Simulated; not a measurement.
The numbers below are computed, except where a source is named.
Numerical settings for the bohrium ion Bh+, [Rn] 5f14 6d4 7s2. Level of theory: scalar-relativistic Kohn-Sham, LDA (Slater exchange, Perdew-Wang correlation), spin-polarised, spherical densities, point nucleus; open shells are filled with parallel spins first (spin-orbit coupling, left out, can overturn this in heavy ions) (a radial shooting solver on a logarithmic mesh with Libxc functionals). The defaults (mesh step 0.008 in ln r, mesh end at 40 bohr or more with all orbitals vanishing there, Anderson mixing 0.5 over 9 steps, residual threshold near 1e-9 with the energy settled to 1e-9 hartree or 1e-11 of itself, here a cap of 50 iterations) give E = -41548.919 hartree and 6d at -14.031 eV in 14 iterations. Times are rough (one thread of a shared host). Changes against that run (0 stands for a change within the tolerance of the run):

| setting | iterations | converged | E (mhartree) | e(6d) (meV) | CPU (s) |
|---|---|---|---|---|---|
| mesh step in ln r 0.05 | 14 | yes | +1.03 | -0.0266 | 0.11 |
| mesh step in ln r 0.012 | 14 | yes | 0 | 0 | 0.35 |
| mesh step in ln r 0.2 | 4 | no | diverged | - | 0.02 |
| mesh end (bohr) 400 | 14 | yes | 0 | 0 | 0.51 |
| mesh end (bohr) 12 | 14 | yes | 0 | +0.0235 | 0.49 |
| residual threshold 0.001 | 9 | yes | +0.0238 | +3.16 | 0.38 |
| residual threshold 1e-05 | 11 | yes | 0 | -0.342 | 0.43 |
| mixing 2.5 | 16 | yes | 0 | 0 | 0.58 |
| linear mixing, mixing 0.05 | 50 | no | -486 | -361 | 1.7 |
| linear mixing, mixing 0.8 | 50 | no | +1.67e+05 | +1.01e+04 | 2.8 |
| mixing history 3 | 18 | yes | 0 | 0 | 0.58 |
| iteration cap 8 | 8 | no | +0.0238 | +3.16 | 0.31 |

Settings that end as converged yet miss the energy by more than 1 mhartree: mesh step in ln r 0.05 (+0.00103 hartree). A mesh that ends early acts as a hard wall.

Hardware used for the timed runs behind this: one thread of Arm Neoverse N1. The machines were shared with other jobs.
